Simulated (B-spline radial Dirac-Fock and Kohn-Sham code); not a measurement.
Method: Dirac-Fock ΔSCF + Breit + QED. Computed with a radial atomic solver. Free neutral atoms.

Q: Order these X-ray lines by photon energy, lowest first.
A. Xe Lβ7
B. Os Lγ1
C. Rn Lα1
D. Ta Lγ5
E. Ta Lγ4
F. Re Lβ15

A: A (4760.7 eV), F (10259.0 eV), D (10564.5 eV), E (11652.1 eV), C (11724.6 eV), B (12091.3 eV).
